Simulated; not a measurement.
The numbers below are computed, except where a source is named.
Species: Th. Configuration: [Rn] 6d2 7s2 (the NIST ground configuration).

Code: a radial shooting solver on a logarithmic mesh with Libxc functionals. Model: scalar-relativistic Kohn-Sham, BLYP, spin-polarised, spherical densities, finite nucleus; open shells are filled with parallel spins first (spin-orbit coupling, left out, can overturn this in heavy ions); Fermi nuclear charge, rms radius 5.7848 fm.

Energy parts (hartree):
| part | energy |
|---|---|
| total | -26434.6964 |
| kinetic | 30779.4122 |
| electron-nucleus | -66632.9649 |
| Hartree | 9873.3162 |
| exchange-correlation | -454.4599 |

Orbitals (lengths in bohr, moments of r in powers of bohr; <r^-3> diverges for s and p1/2; r(90%) holds 90 % of the orbital's charge):
orbital  occ.  eigenvalue (hartree)      <r^2>  r(90%)  <r^-3>   <1/r>
1s up       1             -4039.451  0.0002786  0.0261       -   117.9
1s down     1             -4039.451  0.0002786  0.0261       -   117.9
2s up       1             -749.1501   0.004174  0.0924       -   27.78
2s down     1             -749.1491   0.004174  0.0924       -   27.78
2p up       3             -627.4120   0.003689  0.0897   43290   23.49
2p down     3             -627.4112   0.003689  0.0897   43290   23.49
3s up       1             -187.7574    0.02673   0.224       -   10.26
3s down     1             -187.7570    0.02673   0.224       -   10.26
3p up       3             -153.7470    0.02842   0.234   10410   9.045
3p down     3             -153.7465    0.02842   0.234   10410   9.045
3d up       5             -123.1214    0.02364   0.220    1180   8.414
3d down     5             -123.1206    0.02364   0.220    1180   8.414
4s up       1             -47.18453     0.1242   0.475       -   4.469
4s down     1             -47.18367     0.1242   0.475       -   4.469
4p up       3             -36.05799     0.1443   0.515    2702   3.953
4p down     3             -36.05718     0.1443   0.515    2702   3.953
4d up       5             -24.48428     0.1581   0.549   277.6   3.570
4d down     5             -24.48331     0.1581   0.549   277.6   3.570
4f up       7             -12.09195     0.1610   0.576   61.16   3.221
4f down     7             -12.09090     0.1610   0.576   61.17   3.221
5s up       1             -10.38412     0.5435   0.985       -   1.995
5s down     1             -10.38106     0.5435   0.985       -   1.995
5p up       3              -6.99016     0.6909    1.12   619.1   1.725
5p down     3              -6.98731     0.6910    1.12   619.0   1.725
5d up       5              -3.32771     0.9804    1.35   50.99   1.420
5d down     5              -3.32508     0.9796    1.35   50.99   1.420
6s up       1              -1.67977      2.638    2.18       -  0.8551
6s down     1              -1.66780      2.616    2.17       -  0.8591
6p up       3              -0.85660      3.987    2.71   102.1  0.6856
6p down     3              -0.83536      3.944    2.70   104.2  0.6907
6d up       2              -0.11668      11.50    4.84   3.921  0.4130
6d down     0              -0.09039      12.57    5.11   3.759  0.4029
7s up       1              -0.16352      18.33    5.88       -  0.3124
7s down     1              -0.14412      19.64    6.11       -  0.3017

The highest occupied level is 6d up at -3.175 eV. Spin moment in Bohr magnetons: 2. The spin density at the nucleus is -0.08 e/bohr^3 (1s 0.01, 2s -0.51, 3s 0.00, 4s 0.44, 5s -0.15, 6s -13.16, 7s 13.30). Summed over all electrons, <r^2> = 110.5 bohr^2, which gives a Langevin (diamagnetic) susceptibility term of -87.5 x 10^-6 cm^3/mol. The density falls to 0.001 e/bohr^3 at r = 5.46 bohr. The electron density at the nucleus is 5.731e+06 e/bohr^3 (large components only).

Cost: the run behind this took 0.22 s of wall time on one thread (processor not recorded).
